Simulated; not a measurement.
Species: Ga. Configuration: [Ar] 3d10 4s2 4p1 (the NIST ground configuration). Calculated with a radial shooting solver on a logarithmic mesh with Libxc functionals: scalar-relativistic Kohn-Sham, r2SCAN, spin-unpolarised, spherical densities, finite nucleus; meta-GGA in the generalised Kohn-Sham scheme; Fermi nuclear charge, rms radius 3.9973 fm.

Unscreened Slater integrals over Kohn-Sham orbitals (hartree).

\begin{tabular}{lr}
integral & value \\ \hline
F0(4p,4p) & 0.27379 \\
F2(4p,4p) & 0.13669 \\
F0(4p,4s) & 0.31528 \\
G1(4p,4s) & 0.19183 \\
F0(4p,3d) & 0.36738 \\
F2(4p,3d) & 0.060402 \\
G1(4p,3d) & 0.023319 \\
G3(4p,3d) & 0.018833 \\
F0(4p,3p) & 0.37064 \\
F2(4p,3p) & 0.048200 \\
G0(4p,3p) & 0.010393 \\
G2(4p,3p) & 0.011669 \\
F0(4s,4s) & 0.38281 \\
F0(4s,3d) & 0.49357 \\
G2(4s,3d) & 0.047837 \\
F0(4s,3p) & 0.50099 \\
G1(4s,3p) & 0.025463 \\
F0(3d,3d) & 1.1564 \\
F2(3d,3d) & 0.53175 \\
F4(3d,3d) & 0.33029 \\
F0(3d,3p) & 1.2342 \\
F2(3d,3p) & 0.58086 \\
G1(3d,3p) & 0.71510 \\
G3(3d,3p) & 0.43477 \\
F0(3p,3p) & 1.3321 \\
F2(3p,3p) & 0.66565 \\
\end{tabular}

Derived for the open shells (J is the average intra-shell exchange parameter used in DFT+U). 4p: J = F2/5 = 0.02734 hartree.

Cost: the run behind this took 0.14 s (wall time) on one thread of Arm Neoverse N1. The host was shared, so the time is rough.
